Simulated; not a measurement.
Values are calculated unless marked as measured or tabulated.
Dispersion coefficients C6 (hartree bohr^6) between ground-configuration atoms and ions, from the Casimir-Polder integral (3/pi) of alpha_A(iw) alpha_B(iw). Code: a radial shooting solver on a logarithmic mesh with Libxc functionals. Model: scalar-relativistic Kohn-Sham, PBE, spin-polarised, spherical densities, finite nucleus; open shells are filled with parallel spins first; Fermi nuclear charge, rms radius of each element as measured or else 0.836 A^(1/3) + 0.57 fm. Response by self-consistent Sternheimer equations with the Hartree and adiabatic LDA kernel, the relativistic mass of each level held fixed and spin-orbit coupling left out.

| C6 | Li | Be+ | B2+ | C3+ | N4+ | O5+ | F6+ | Ne7+ |
|---|---|---|---|---|---|---|---|---|
| Li | 1076 |  |  |  |  |  |  |  |
| Be+ | 221.7 | 53.49 |  |  |  |  |  |  |
| B2+ | 80.04 | 20.89 | 8.535 |  |  |  |  |  |
| C3+ | 37.54 | 10.27 | 4.323 | 2.233 |  |  |  |  |
| N4+ | 20.53 | 5.802 | 2.494 | 1.307 | 0.7737 |  |  |  |
| O5+ | 12.42 | 3.596 | 1.570 | 0.8328 | 0.4971 | 0.3216 |  |  |
| F6+ | 8.076 | 2.381 | 1.053 | 0.5639 | 0.3390 | 0.2205 | 0.1520 |  |
| Ne7+ | 5.536 | 1.657 | 0.7411 | 0.3997 | 0.2417 | 0.1580 | 0.1093 | 0.07895 |

Static polarisabilities (bohr^3): Li ([He] 2s1) 137.7, Be+ ([He] 2s1) 20.47, B2+ ([He] 2s1) 6.570, C3+ ([He] 2s1) 2.896, N4+ ([He] 2s1) 1.523, O5+ ([He] 2s1) 0.8971, F6+ ([He] 2s1) 0.5714, Ne7+ ([He] 2s1) 0.3855. The combination rule 2 Ca Cb / ((alpha_b/alpha_a) Ca + (alpha_a/alpha_b) Cb) gives 0.7300 for B2+-Ne7+, against 0.7411 from the integral.

Cost: 8 timed runs behind this needed 0.11 to 0.13 s of wall time each (median 0.12 s), on one thread (processor not recorded).
